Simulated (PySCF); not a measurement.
Compound: WCp(COMe)(CO)3, C₁₀H₈O₄W (singlet state).
Bonds: W1–C2, W1–C3, W1–C4, W1–C5, W1–C6, W1–C12, W1–C18, W1–C20, W1–C22, C2–C3, C2–C6, C3–C4, C4–C5, C5–C6, C12–C13, C12–O14, C18–O19, C20–O21, C22–O23. Hydrogens: H7 on C2; H8 on C3; H9 on C4; H10 on C5; H11 on C6; H15, H16, H17 on C13.

Computed by this run: PySCF 2.14.0, PBE0-D3(BJ)/def2-SVP geometry optimisation, gas phase, def2 core potentials past Kr; density fitting, grid level 1; the optimiser is geomeTRIC in internal coordinates, started from a GFN2-xTB structure with every atom displaced at random (about 0.03 Å).

Step 3: E = -20481.5167 eV
```
atom  x, y, z in Å  |  force x, y, z in eV/Å
W1     -0.5245   -0.0946    0.0107    0.076  -0.090  -0.146
C2      0.6981    0.5833    1.9060    0.222  -0.350   0.157
C3      0.5665   -0.8415    1.9623   -0.956   0.378   0.050
C4     -0.8421   -1.1237    2.1339    0.859   0.169  -0.083
C5     -1.5215    0.1201    2.1755   -0.418  -0.143   0.232
C6     -0.5865    1.1666    2.0536    0.153   0.247   0.088
H7      1.6412    1.1122    1.7972    0.032   0.054  -0.077
H8      1.3863   -1.5491    1.9150    0.059  -0.136  -0.085
H9     -1.3048   -2.0952    2.2672   -0.014  -0.189  -0.064
H10    -2.5944    0.2416    2.3247   -0.008   0.021  -0.095
H11    -0.8059    2.2335    2.1066   -0.005  -0.054  -0.115
C12     1.4924   -0.0605   -1.0864    0.841  -0.288   0.506
C13     1.7938    0.2138   -2.5332   -1.007   0.223  -0.459
O14     2.4367   -0.2950   -0.3665   -0.319   0.024   0.074
H15     2.6322   -0.3998   -2.8720    0.176  -0.120   0.051
H16     0.9179    0.0647   -3.1901    0.171   0.008   0.102
H17     2.0831    1.2723   -2.6148    0.038   0.064   0.008
C18    -0.5529    1.5328   -1.1119   -0.221   0.572  -0.449
O19    -0.6093    2.5281   -1.6986    0.141  -0.438   0.235
C20    -2.3429   -0.1962   -0.8112   -0.088   0.234   0.132
O21    -3.4085   -0.2138   -1.2479    0.198  -0.102   0.029
C22    -0.3851   -1.6494   -1.2148    0.071  -0.630  -0.572
O23    -0.3128   -2.5608   -1.9272   -0.001   0.546   0.479
```

Step 4: E = -20481.5855 eV
```
atom  x, y, z in Å  |  force x, y, z in eV/Å
W1     -0.5044   -0.0909    0.0125    0.225   0.150  -0.086
C2      0.7031    0.5801    1.9222   -0.004  -0.117   0.117
C3      0.5528   -0.8372    1.9707   -0.373  -0.068   0.027
C4     -0.8478   -1.1225    2.1265    0.403   0.053  -0.018
C5     -1.5353    0.1212    2.1689    0.008  -0.065   0.088
C6     -0.5856    1.1654    2.0562    0.019   0.124   0.084
H7      1.6506    1.1063    1.8165   -0.044   0.004  -0.043
H8      1.3707   -1.5548    1.9222   -0.066  -0.016  -0.054
H9     -1.3080   -2.1034    2.2419    0.064  -0.002  -0.065
H10    -2.6111    0.2449    2.2948    0.017   0.027  -0.067
H11    -0.8020    2.2319    2.0962   -0.017   0.008  -0.081
C12     1.5287   -0.0722   -1.0559    0.254  -0.119   0.209
C13     1.7289    0.2122   -2.5259   -0.167  -0.014  -0.107
O14     2.4807   -0.3053   -0.3499   -0.249   0.072  -0.192
H15     2.5659   -0.3925   -2.9086   -0.008   0.053   0.043
H16     0.8234    0.0433   -3.1285    0.082  -0.021   0.096
H17     1.9995    1.2760   -2.6258    0.023   0.001   0.015
C18    -0.5292    1.5476   -1.1208   -0.035   0.102  -0.107
O19    -0.5641    2.5392   -1.7096    0.042  -0.211   0.111
C20    -2.3025   -0.1786   -0.8208   -0.129   0.079   0.012
O21    -3.3585   -0.2061   -1.2758   -0.069  -0.051  -0.040
C22    -0.3451   -1.6514   -1.2130    0.024  -0.214  -0.147
O23    -0.2536   -2.5635   -1.9158    0.001   0.226   0.206
```

Step 5: E = -20481.5999 eV
```
atom  x, y, z in Å  |  force x, y, z in eV/Å
W1     -0.4971   -0.0856    0.0136   -0.113   0.112   0.002
C2      0.7043    0.5745    1.9308   -0.016   0.034   0.030
C3      0.5467   -0.8408    1.9679   -0.141  -0.085   0.017
C4     -0.8472   -1.1225    2.1185    0.138   0.067   0.017
C5     -1.5337    0.1237    2.1672    0.042  -0.031   0.018
C6     -0.5819    1.1703    2.0600    0.022  -0.101   0.062
H7      1.6520    1.0974    1.8206    0.002   0.010  -0.025
H8      1.3557   -1.5663    1.9068   -0.012  -0.004  -0.024
H9     -1.3029   -2.1072    2.2145    0.016   0.008  -0.030
H10    -2.6103    0.2500    2.2760   -0.011   0.018  -0.031
H11    -0.7970    2.2376    2.0860   -0.007  -0.004  -0.037
C12     1.5375   -0.0726   -1.0461   -0.031  -0.015   0.054
C13     1.7044    0.2154   -2.5189    0.064  -0.025  -0.027
O14     2.4942   -0.2994   -0.3504   -0.046   0.017  -0.066
H15     2.5499   -0.3698   -2.9115   -0.003   0.032   0.003
H16     0.7928    0.0218   -3.0983    0.025  -0.011   0.017
H17     1.9546    1.2842   -2.6234   -0.012  -0.014   0.004
C18    -0.5107    1.5434   -1.1234   -0.001  -0.045  -0.028
O19    -0.5277    2.5296   -1.7175    0.007   0.069  -0.040
C20    -2.3087   -0.1670   -0.8245    0.026  -0.007   0.044
O21    -3.3636   -0.2047   -1.2823    0.044  -0.003   0.019
C22    -0.3290   -1.6521   -1.1995   -0.017   0.012   0.015
O23    -0.2250   -2.5700   -1.8881    0.022  -0.034   0.008
```

Step 6: E = -20481.6050 eV
```
atom  x, y, z in Å  |  force x, y, z in eV/Å
W1     -0.5032   -0.0792    0.0128    0.008   0.153   0.036
C2      0.7067    0.5703    1.9286   -0.020   0.055   0.003
C3      0.5441   -0.8445    1.9590   -0.054  -0.075   0.002
C4     -0.8469   -1.1219    2.1139    0.067  -0.021   0.001
C5     -1.5323    0.1235    2.1705    0.009  -0.013  -0.028
C6     -0.5780    1.1676    2.0645    0.022  -0.056   0.023
H7      1.6537    1.0922    1.8065    0.001   0.004  -0.001
H8      1.3453   -1.5765    1.8815    0.017   0.008  -0.001
H9     -1.2976   -2.1096    2.1944   -0.025   0.003   0.002
H10    -2.6098    0.2516    2.2689    0.000   0.016   0.005
H11    -0.7925    2.2351    2.0801   -0.003   0.003   0.000
C12     1.5318   -0.0677   -1.0414   -0.070   0.014  -0.052
C13     1.7084    0.2169   -2.5137    0.058  -0.010   0.007
O14     2.4858   -0.2892   -0.3428    0.063  -0.022   0.031
H15     2.5700   -0.3500   -2.8950    0.013   0.006  -0.005
H16     0.8070    0.0016   -3.0989   -0.014  -0.013  -0.022
H17     1.9369    1.2901   -2.6194   -0.019  -0.004  -0.002
C18    -0.5090    1.5474   -1.1347   -0.018  -0.082   0.031
O19    -0.5158    2.5314   -1.7324    0.000   0.055  -0.041
C20    -2.3159   -0.1614   -0.8104   -0.013  -0.019  -0.012
O21    -3.3743   -0.2047   -1.2585   -0.020   0.004  -0.005
C22    -0.3339   -1.6531   -1.1906   -0.023   0.077   0.070
O23    -0.2235   -2.5802   -1.8646    0.021  -0.084  -0.041
```

Question: Estimate the geometry and energy of step 7. (The exact step hangs on the optimiser's Hessian estimate; all steps are aligned on step 6, rigid shifts and turns removed.)

Answer: E = -20481.6073 eV, largest force 0.123 eV/Å
```
atom  x, y, z in Å  |  force x, y, z in eV/Å
W1     -0.5079   -0.0712    0.0134   -0.004   0.122   0.016
C2      0.7074    0.5682    1.9300   -0.005   0.016  -0.019
C3      0.5422   -0.8476    1.9532    0.022  -0.041  -0.015
C4     -0.8467   -1.1235    2.1104    0.003  -0.060  -0.008
C5     -1.5312    0.1219    2.1737   -0.024  -0.012  -0.037
C6     -0.5759    1.1648    2.0722    0.010  -0.005  -0.003
H7      1.6537    1.0902    1.8030    0.001  -0.003   0.012
H8      1.3407   -1.5817    1.8650    0.018   0.020   0.010
H9     -1.2974   -2.1123    2.1811   -0.029   0.014   0.013
H10    -2.6089    0.2521    2.2684    0.006   0.008   0.022
H11    -0.7905    2.2324    2.0864    0.000   0.003   0.017
C12     1.5296   -0.0641   -1.0427   -0.033   0.013  -0.059
C13     1.7153    0.2140   -2.5161    0.029  -0.012   0.033
O14     2.4820   -0.2832   -0.3410    0.049  -0.023   0.037
H15     2.5933   -0.3361   -2.8848    0.005   0.003   0.002
H16     0.8250   -0.0235   -3.1096   -0.023  -0.013  -0.019
H17     1.9213    1.2910   -2.6260   -0.021   0.007  -0.005
C18    -0.5123    1.5518   -1.1392   -0.008  -0.043   0.010
O19    -0.5147    2.5339   -1.7411   -0.004   0.021  -0.024
C20    -2.3259   -0.1540   -0.8043    0.011  -0.018  -0.003
O21    -3.3865   -0.1991   -1.2469    0.004   0.007   0.002
C22    -0.3364   -1.6497   -1.1822   -0.014   0.047   0.047
O23    -0.2191   -2.5846   -1.8447    0.010  -0.053  -0.029
```

The energy changes by -0.0023 eV. The first-order estimate −F·Δx gives -0.0037 eV and the mean of the old and new forces, exact on a quadratic surface, -0.0026 eV. The step makes an angle of 80° with the force vector and moves no atom by more than 0.033 Å.

The cost below is that of the whole optimisation. Hardware: an AMD EPYC 9R45 with 2 threads, shared host. Cost: 11 min wall, 27 min CPU, 2.2 GiB resident at most.
